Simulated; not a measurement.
Consider the redistribution: `[CH3][AlH][B](C)F` + `C=C(C)[SiH3]` → `C=[C](C)[AlH][CH3]` + `CB(F)[SiH3]`.

Computed with an electronic-structure code on PBE0-D4/def2-TZVP structures; ΔE is electronic, products minus reactants. CBS: MP2 limit from def2 TZ/QZ plus the TZ coupled-cluster correction, frozen cores. Functionals use def2-TZVPP. Each species was taken in one conformer, which may not be the lowest.

```
             level  ΔE (kcal/mol)
               PBE           -6.1
     HF/def2-TZVPP           -5.5
   CCSD/def2-TZVPP           -5.9
SCS-MP2/def2-QZVPP           -5.6
```

(1) What does CCSD(T)/CBS give? (Estimate.)

Largest T1 diagnostic among the species: 0.013.

Results:

(1) The calculation gave: -5.8 kcal/mol. The listed levels differ from it by -0.3, 0.3, -0.1, 0.2 kcal/mol.

CCSD(T)/CBS has its own doubt, a few kJ/mol and more with outer-core shells, so smaller differences from it don't rank the levels.

Wall times of runs on species here: PBE0-D4/def2-TZVP vibrational analysis (2 runs), 2.4 to 3 min each. They ran on 2 threads of Intel Xeon Platinum 8375C (where recorded). Some shared hosts; development build.
